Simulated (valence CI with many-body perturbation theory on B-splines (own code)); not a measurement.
# Cm57+: magnetic and hyperfine properties of the levels

Computed by valence CI with perturbative core correlation (CI+MBPT): three valence electrons over a frozen Dirac-Fock core [Kr], a basis of 9 s, 9 p, 10 d, 8 f, 5 g, 3 h, 1 i functions for each j, with the one-electron correlation potential Σ1 (screened to all orders), the two-electron term Σ2, the three-electron term Σ3, Breit, model QED; selected single and double excitations, second order for the rest (own B-spline code, finite nucleus).

No measured spectrum was set against this ion. As an estimate, large intervals hold to a few tenths of a per cent, small ones and those within an open d or f shell to about a per cent. The list stops below the first excitations out of the core. Only levels of the ground parity were solved; by the run's estimate the other parity begins above the list, which can be wrong where configurations are misplaced.

A/g_I is the dipole constant over the nuclear g factor μ/I (μ in nuclear magnetons, uniformly magnetised nucleus), B/Q the quadrupole constant per barn. Both hold the static response of the core; the bare values leave it out. Large factors of s and p1/2 electrons are usually good to 5 to 10 %; those of open d and f shells near neutrality can be off by tens of per cent, and small factors of p3/2, d and f electrons come from cancelling terms and can be off by a factor of two or in sign, in half-filled shells by more. B is blank for J = 1/2, where it vanishes, and for nearly pure S terms. Energies count from the lowest level.

Levels are named by their leading jj configuration (3d3/2^4 stands for four electrons in 3d with j = 3/2), which in mixed levels can hold well under half, so a name can repeat and another be missing. Letters in brackets count levels of one name in rising energy.

```tsv
Level	E (eV)	g	A/g_I (MHz)	A/g_I bare	B/Q (MHz/b)	B/Q bare
(4d3/2^3) J=3/2	0.00	0.753	82700	80800	-60200	-58500
(4d3/2^2 4d5/2) J=5/2 [a]	68.42	1.060	45500	45600	-32600	-31800
(4d3/2^2 4d5/2) J=3/2	71.48	1.154	35900	36500	-7780	-7510
(4d3/2^2 4d5/2) J=9/2	74.32	1.024	52300	52100	63500	61100
(4d3/2^2 4d5/2) J=7/2	74.56	1.030	50700	50500	26300	25300
(4d3/2^2 4d5/2) J=1/2	74.67	1.777	-42200	-37700		
(4d3/2^2 4d5/2) J=5/2 [b]	88.20	1.204	30200	31200	101000	97500
(4d3/2 4d5/2^2) J=7/2 [a]	141.75	1.138	34900	35400	-12500	-12200
(4d3/2 4d5/2^2) J=9/2	144.83	1.129	38100	38600	13400	12700
(4d3/2 4d5/2^2) J=3/2 [a]	147.15	1.096	43900	44200	-54500	-52700
(4d3/2 4d5/2^2) J=1/2	148.92	1.544	-22000	-19000		
(4d3/2 4d5/2^2) J=5/2 [a]	149.05	1.332	8240	9940	60300	58300
(4d3/2 4d5/2^2) J=11/2	150.15	1.082	43600	43800	116000	112000
(4d3/2 4d5/2^2) J=7/2 [b]	154.79	1.076	45600	45700	24000	23500
(4d3/2 4d5/2^2) J=5/2 [b]	154.96	1.073	47400	47500	-21500	-20800
(4d3/2 4d5/2^2) J=3/2 [b]	166.41	0.850	76200	75000	78300	75800
```

Time and hardware: the calculation behind this needed 68 s (wall time) on one thread of Arm Neoverse V1. The host was shared with other jobs, which can slow a run.
